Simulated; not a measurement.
The structure below was handed to an optimiser as a first guess. Ti(OH)4 (intended: SMILES [OH][Ti]([OH])([OH])[OH]), every atom displaced at random, sigma 0.10 A.

```xyz
9

Ti     0.0633     0.0000    -0.2142
O      1.4914    -0.5643    -1.1009
H      2.1907    -0.2768    -0.9913
O      0.5255    -0.1974     1.6785
H      0.3527     0.7464     2.1313
O     -0.5323     1.6016    -0.4423
H     -1.2322     1.6531    -1.1406
O     -1.2011    -1.1530    -0.2321
H     -1.6579    -1.8095     0.3115
```
Charge 0, spin multiplicity 1.

Describe the outcome of relaxing it with PBE0/def2-TZVP, restricted.

After 12 energy evaluations the energy has fallen by 256.8 kJ/mol and the intended bonds are there. Against the start: No longer counted as bonds: Ti1–H3 (2.28 → 2.53 Å). The end point (C1): minimum.

Final geometry:
```xyz
9

Ti     0.0585    -0.1084    -0.0802
O      1.4909    -0.6179    -1.0535
H      2.3566    -0.2145    -1.1265
O      0.4953    -0.0044     1.6644
H      0.3951     0.7304     2.2709
O     -0.4922     1.5299    -0.5856
H     -1.2866     1.8198    -1.0349
O     -1.2493    -1.3148    -0.3408
H     -1.7681    -1.8200     0.2861
```

Bonds are judged by distance (1.2 times the sum of covalent radii, 1.32 for bridging hydrogen, 1.5 where pieces are held stiffly; atoms across a flat four-ring of two O, N, S or halogen bridges, and doubly bridged s-block atoms, are not joined).
